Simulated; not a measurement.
Isolated molecules relaxed with PBE0-D4/def2-TZVP; ΔE leaves out vibrations. CBS: MP2 limit from def2 TZ/QZ plus the TZ coupled-cluster correction, frozen cores. DFT in def2-TZVPP. B3LYP here is the variant with VWN-RPA as its local correlation; programs differ in this. For Ga outer-core shells are correlated without core-valence functions, which leaves a few kJ/mol of doubt a bond. Scalar relativity is left out up to krypton. Each species was taken in one conformer, which may not be the lowest.

Consider the ligand exchange at a B–C bond: `B[CH2][Ga]([CH3])[F]` + `OB[SiH2][AlH2]` → `BOB[SiH2][AlH2]` + `[CH3][Ga]([CH3])[F]`.

CCSD(T)/CBS gives -77.0 kJ/mol.

Task: Another level gave -81.0 kJ/mol. Which?
A. SCS-MP2/def2-TZVPP
B. B3LYP-D4/def2-TZVPP
C. r2SCAN/def2-TZVPP
D. HF/def2-TZVPP

Result: C. r2SCAN -81.0, SCS-MP2/def2-TZVPP -76.5, HF/def2-TZVPP -91.9, B3LYP-D4 -87.6 kJ/mol.

Largest T1 diagnostic among the species: 0.017.

In def2-TZVPP, CCSD(T) changes the Hartree–Fock value by +17.5 kJ/mol (the triples alone add +2.0 kJ/mol) and MP2 changes it by +19.2 kJ/mol.

CCSD(T)/CBS has its own doubt, a few kJ/mol and more with outer-core shells, so smaller differences from it don't rank the levels.

Wall-clock times of runs on species here (10 to 12 atoms): PBE0-D4/def2-TZVPP single point (4 runs), 1.4 to 3.1 s each; CCSD(T)/def2-TZVPP single point (4 runs), 28 s to 4.4 min each. They ran on 2 to 4 threads of AMD EPYC 9B45 or Arm Neoverse V2 (where recorded). Some hosts were shared, so the times are rough. The program was a development build.
